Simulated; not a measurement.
Results of a calculation; reference values are marked as such.
Species: Tm3+. Configuration: [Xe] 4f11.5 5d0.5 (fractional occupations, a model configuration). Level of theory: scalar-relativistic Kohn-Sham, r2SCAN, spin-unpolarised, spherical densities, finite nucleus; meta-GGA in the generalised Kohn-Sham scheme; Fermi nuclear charge, rms radius 5.2256 fm (a radial shooting solver on a logarithmic mesh with Libxc functionals).

Normalised radial functions P(r) = r R(r), r in bohr:

| r | 4p | 4f | 5d |
|---|---|---|---|
| 0.002005 | 0.0111 | 0.0000 | 0.0000 |
| 0.003088 | 0.0230 | 0.0000 | 0.0001 |
| 0.004757 | 0.0472 | 0.0000 | 0.0002 |
| 0.007386 | 0.0958 | 0.0000 | 0.0008 |
| 0.01138 | 0.1842 | 0.0001 | 0.0025 |
| 0.01752 | 0.3288 | 0.0004 | 0.0077 |
| 0.02721 | 0.5192 | 0.0019 | 0.0224 |
| 0.04191 | 0.6376 | 0.0085 | 0.0573 |
| 0.06456 | 0.4378 | 0.0335 | 0.1243 |
| 0.1002 | -0.2693 | 0.1168 | 0.2064 |
| 0.1544 | -0.9150 | 0.3254 | 0.2009 |
| 0.2378 | -0.3269 | 0.6965 | -0.0157 |
| 0.3693 | 1.2155 | 1.0872 | -0.3114 |
| 0.5688 | 1.4885 | 1.1588 | -0.2282 |
| 0.8762 | 0.5850 | 0.8544 | 0.2857 |
| 1.361 | 0.0735 | 0.4461 | 0.7298 |
| 2.096 | 0.0023 | 0.1612 | 0.6955 |
| 3.228 | 0.0000 | 0.0331 | 0.3489 |
| 5.012 | 0.0000 | 0.0025 | 0.0723 |

4p: eigenvalue -370.79 eV, 2 radial nodes at r = 0.0871, 0.262 bohr, <r> = 0.527 bohr, 90 % of the charge inside 0.766 bohr. 4f: eigenvalue -39.352 eV, 0 radial nodes, <r> = 0.731 bohr, 90 % of the charge inside 1.24 bohr. 5d: eigenvalue -25.497 eV, 2 radial nodes at r = 0.233, 0.706 bohr, <r> = 2.00 bohr, 90 % of the charge inside 3.03 bohr.

Time and hardware: the run behind this took 0.17 s (wall time) on one thread (processor not recorded).
